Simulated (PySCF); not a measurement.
Mean polarisability (bohr³) of eight compounds of closed-shell metals: PBE beside B3LYP, computed with PySCF for isolated molecules in the bases named; differences from unrounded values. The eight are the first of their class met in an unordered collection, after screening for sound electronic states; none was chosen by its value. Each molecule has one DFT geometry for both levels.

```
molecule                                                                                                                                          basis  B3LYP   PBE  difference
--------------------------------------------------------------------------------------------------------------------------------------------  ---------  -----  ----  ----------
Ga(Br)2(OH) (Br2GaHO), SMILES [OH][Ga]([Br])[Br]                                                                                              def2-TZVP   69.1  71.5         2.4
Al(Me)2(SMe) (C₃H₉AlS), SMILES C[S][Al]([CH3])[CH3]                                                                                           def2-TZVP   85.6  88.4         2.8
Al(H)(NHMe)2 (C2H9AlN2), SMILES C[NH][AlH][NH]C                                                                                               def2-TZVP   68.8  72.2         3.4
Al(Cl)(OH)2(OH2) (AlClH₄O₃), SMILES O.[OH][Al]([OH])[Cl] (of its parts, which are bonded in the computed structure), neutral, multiplicity 1  def2-TZVP   47.0     ?           ?
AlClH4O2Si, SMILES [OH][Al]([OH])[SiH2]Cl                                                                                                     def2-TZVP   70.9     ?           ?
Ga(H)(Cl)2(SH2) (Cl₂GaH₃S), SMILES S.[Cl][GaH][Cl] (of its parts, which are bonded in the computed structure), neutral, multiplicity 1        def2-TZVP   72.7  74.9         2.3
Ga(H)(OH)2(OH2) (GaH₅O₃), SMILES O.[OH][GaH][OH] (of its parts, which are bonded in the computed structure), neutral, multiplicity 1          def2-TZVP   41.3  43.6         2.3
Al(F)(NHMe)(OH) (CH5AlFNO), SMILES [F][Al]([OH])[NH]C                                                                                         def2-TZVP   45.3     ?           ?
```

Question: Fill in the missing entries. (Estimate from the structure and the level; the computed values follow.)

Answer: 
- Al(F)(NHMe)(OH) (CH5AlFNO), SMILES [F][Al]([OH])[NH]C, PBE: 47.8
- Al(F)(NHMe)(OH) (CH5AlFNO), SMILES [F][Al]([OH])[NH]C, difference: 2.5
- AlClH4O2Si, SMILES [OH][Al]([OH])[SiH2]Cl, PBE: 74.4
- AlClH4O2Si, SMILES [OH][Al]([OH])[SiH2]Cl, difference: 3.5
- Al(Cl)(OH)2(OH2) (AlClH₄O₃), SMILES O.[OH][Al]([OH])[Cl] (of its parts, which are bonded in the computed structure), neutral, multiplicity 1, PBE: 49.5
- Al(Cl)(OH)2(OH2) (AlClH₄O₃), SMILES O.[OH][Al]([OH])[Cl] (of its parts, which are bonded in the computed structure), neutral, multiplicity 1, difference: 2.5

PBE lies below B3LYP in 0 and above it in 8 of the eight; the mean signed difference is 2.7 and the largest 3.5 bohr³.
